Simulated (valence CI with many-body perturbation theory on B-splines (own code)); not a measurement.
Which ion has this spectrum?

A relativistic CI+MBPT calculation for an atom or ion with 50 electrons gives these levels (cm⁻¹):

| J | Parity | E | g |
| --- | --- | --- | --- |
| 4 | even | 0.0 | 0.78 |
| 2 | even | 51872 | 0.85 |
| 0 | even | 163791 |  |
| 5 | even | 175728 | 0.94 |
| 4 | even | 206001 | 0.95 |
| 1 | even | 218261 | 0.26 |
| 6 | even | 222102 | 0.96 |
| 7 | even | 230260 | 0.98 |
| 3 | even | 232638 | 0.95 |
| 8 | even | 235621 | 0.99 |
| 2 | even | 236206 | 0.78 |
| 3 | even | 243020 | 1.06 |
| 2 | even | 255207 | 1.30 |
| 5 | even | 275234 | 1.05 |

The energies are calculated, and their last digits are not significant.

Problem. Which is it?
A. Lr53+
B. Es49+
C. No52+
D. Rf54+

Solution. C. No52+, ground level (4f5/2^4) J=4.

Run time: the run behind this took 2.2 min on one thread of Intel Xeon at 2.3 GHz. The host was shared with other jobs.
